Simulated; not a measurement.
A structure relaxed at PBE0-D4/def2-TZVP, charge 0, multiplicity 1:

Cartesian coordinates in Å:
```
C -1.5654 0.3598 -1.9474
O -0.2429 0.1676 -1.5185
Si 0.2189 -0.9913 -0.4301
C 2.0735 -0.9735 -0.4284
C -0.4568 -2.6583 -0.9334
C -0.5079 -0.5422 1.2511
Si 0.3451 0.8004 2.1792
Cl 1.9355 0.0306 3.2026
Cl -0.9568 1.6348 3.5385
O 0.9643 1.9856 1.2642
C 0.2440 2.9412 0.5109
H -1.9779 -0.5414 -2.4155
H -1.5765 1.1626 -2.6876
H -2.2275 0.6505 -1.1214
H 2.4735 -1.6601 0.3219
H 2.4575 -1.2742 -1.4063
H 2.4513 0.0265 -0.2044
H -0.0906 -3.4355 -0.2567
H -0.1380 -2.9203 -1.9458
H -1.5491 -2.6853 -0.9027
H -0.5292 -1.4279 1.8950
H -1.5532 -0.2472 1.1009
H -0.1353 2.4912 -0.4099
H -0.5868 3.3574 1.0892
H 0.9303 3.7489 0.2545
```

Question: Give its formula and SMILES.

Answer: C5H14Cl2O2Si2, `CO[Si](C)(C)C[Si](Cl)(Cl)OC`.

Question: Point group (tolerance 0.08 Å, 0.16 Å for H)?

Answer: C1.

Question: Summarise the bond lengths by kind.

Answer: 2 × C–O 1.404 to 1.414 Å; 14 × C–H 1.091 to 1.098 Å; 2 × O–Si 1.620 to 1.656 Å; 4 × C–Si 1.842 to 1.886 Å; 2 × Cl–Si 2.042 to 2.059 Å.

All numbers were calculated with an electronic-structure code.

Wall time of a run on this molecule (25 atoms): PBE0-D4/def2-TZVP relaxation, 38 s. It ran on one NVIDIA H100 GPU, with 6 threads (processor not recorded). The GPU was shared, so the time is rough. The program was a development build.
